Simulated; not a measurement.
Someone proposes this structure and relaxes it. [trisilane]+, multiplicity 4.

```xyz
11

Si     1.8619     0.7277    -0.0636
Si     0.1998    -0.8779    -0.0911
Si    -1.9458    -0.0680     0.1467
H      3.1915     0.1761    -0.1669
H      1.6268     1.7011    -1.1402
H      1.8104     1.4802     1.2082
H      0.4345    -1.9009     0.9243
H      0.2751    -1.6854    -1.3159
H     -2.2633     0.8866    -0.9523
H     -2.1355     0.6588     1.4014
H     -3.0553    -1.0984     0.0495
```
Charge +1, spin multiplicity 4.

Question: Where does a relaxation with PBE0/def2-TZVP, unrestricted as run take it?

Answer: After 24 energy evaluations the energy has fallen by 374.2 kJ/mol and it ends as a complex of H3Si + H3Si + H2Si (closest contact Si2···Si3 2.9 Å, total charge +1). Against the intended bonding: No longer counted as bonds: Si1–Si2 (2.31 → 2.92 Å), Si2–Si3 (2.31 → 2.92 Å). The end point (C2, close to C2v): minimum of the loosely bound pieces.

Final geometry:
```xyz
11

Si     2.8095     0.5947    -0.1437
Si    -0.0976     0.4755     0.0537
Si    -2.8105    -0.5889     0.1447
H      3.2257    -0.8169    -0.2680
H      2.9328     1.4297    -1.3564
H      3.0883     1.2539     1.1492
H      0.1324    -0.2966     1.3062
H     -0.0665    -0.0303    -1.3467
H     -3.3857     0.1760    -0.9813
H     -3.1902    -0.1563     1.5056
H     -2.6382    -2.0408    -0.0633
```

At this level the state lies 321.3 kJ/mol above the end found at multiplicity 2. At the end point <S²> = 3.76. Which piece holds the charge and spin is not read from the run. Distances between the pieces and their soft modes are only loosely converged. Bonds are judged by distance (1.2 times the sum of covalent radii, 1.32 for bridging hydrogen, 1.5 where pieces are held stiffly; atoms across a flat four-ring of two O, N, S or halogen bridges, and doubly bridged s-block atoms, are not joined).
